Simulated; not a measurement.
Md28+, configuration [Xe] 4f14 5d5 (the NIST ground configuration). Calculated with a radial shooting solver on a logarithmic mesh with Libxc functionals: non-relativistic Kohn-Sham, TPSS, spin-polarised, spherical densities, point nucleus; open shells are filled with parallel spins first (spin-orbit coupling, left out, can overturn this in heavy ions); meta-GGA in the generalised Kohn-Sham scheme; relativity is left out, which matters for an element this heavy.

Normalised radial functions P(r) = r R(r), r in bohr:

```
   r/bohr * 5p up (the largest magnitude, 1.58, reaches the edge; | marks zero)
  0.00186                             *
 0.002422                             *
 0.003154                             *
 0.004107                             |*
 0.005348                             |*
 0.006963                             | *
 0.009067                             |  *
  0.01181                             |   *
  0.01537                             |    *
  0.02002                             |      *
  0.02607                             |       *
  0.03394                             |       *
   0.0442                             |     *
  0.05755                             |*
  0.07494                       *     |
  0.09758                  *          |
   0.1271                   *         |
   0.1654                             |*
   0.2154                             |            *
   0.2805                             |              *
   0.3653                             |*
   0.4756          *                  |
   0.6193  *                          |
   0.8064          *                  |
     1.05                      *      |
    1.367                            *|
     1.78                             *
```

5p up: eigenvalue -948.28 eV, 3 radial nodes at r = 0.0594, 0.163, 0.371 bohr, <r> = 0.622 bohr, 90 % of the charge inside 0.868 bohr.

Run time: the run behind this took 0.22 s on one thread (processor not recorded).
